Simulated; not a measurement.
All-electron atom: the samarium ion Sm8+ in [Kr] 4d10 4f4 5s2 5p2.

Calculated with a radial shooting solver on a logarithmic mesh with Libxc functionals: Dirac Kohn-Sham, relativistic LDA (MacDonald-Vosko exchange, VWN5 correlation), spin-unpolarised, spherical densities, finite nucleus; open shells fill j = l - 1/2 first; Fermi nuclear charge, rms radius 5.0819 fm.

Energy parts (eV):
total: -282804.34
kinetic: 305659.95
electron-nucleus: -686107.43
Hartree: 103285.10
exchange-correlation: -5641.96

Orbitals (lengths in bohr, moments of r in powers of bohr; <r^-3> diverges for s and p1/2):
orbital  occ.  eigenvalue (eV)      <r^4>   <1/r>  <r^-3>      <r^2>  small-component weight
1s1/2       2        -46454.38  1.338e-06   68.52       -  0.0007105                5.27e-02
2s1/2       2        -7701.960  0.0002141   16.30       -    0.01112                1.16e-02
2p1/2       2        -7315.922  0.0001328   16.28       -   0.008091                1.17e-02
2p3/2       4        -6719.668  0.0001710   14.53    8822   0.009331                1.09e-02
3s1/2       2        -1785.108   0.008433   5.924       -    0.07466                3.64e-03
3p1/2       2        -1617.257   0.007699   5.844       -    0.06968                3.58e-03
3p3/2       4        -1496.448   0.009305   5.400    1843    0.07687                3.36e-03
3d3/2       4        -1202.671   0.006826   5.280   308.3    0.06172                3.25e-03
3d5/2       6        -1176.294   0.007240   5.168   276.3    0.06374                3.18e-03
4s1/2       2        -451.4317     0.2063   2.486       -     0.3770                1.16e-03
4p1/2       2        -386.6520     0.2345   2.385       -     0.3968                1.09e-03
4p3/2       4        -359.5681     0.2816   2.235   414.2     0.4351                1.01e-03
4d3/2       4        -252.0000     0.3929   2.029   59.08     0.4958                8.64e-04
4d5/2       6        -247.0561     0.4157   1.992   52.35     0.5102                8.44e-04
4f5/2       4        -119.7893      1.139   1.573   8.137     0.7558                5.49e-04
4f7/2       0        -119.0714      1.168   1.562   7.918     0.7661                5.43e-04
5s1/2       2        -148.7803      4.554   1.059       -      1.807                3.15e-04
5p1/2       2        -128.0148      6.045  0.9814       -      2.071                2.79e-04
5p3/2       0        -122.5554      7.016  0.9363   84.42      2.236                2.63e-04

The highest occupied level is 4f5/2 at -119.79 eV. The configuration is held as typed, so some empty levels lie below it. For comparison, the ionisation energy in NIST's Atomic Spectra Database is 141 eV (theoretical). In exact Kohn-Sham theory the highest level is minus the ionisation energy, but local and semilocal functionals leave it too shallow, through self-interaction and a potential that decays too fast; potentials with the right tail come closer. The electron density at the nucleus is 5.265e+05 e/bohr^3. The density falls to 0.001 e/bohr^3 at r = 2.65 bohr.

Beside tabulated values, note that spin-unpolarised runs miss the spin-polarisation part of the exchange energy of open shells.

Run time: the run behind this took 0.15 s (wall time) on one thread (processor not recorded).
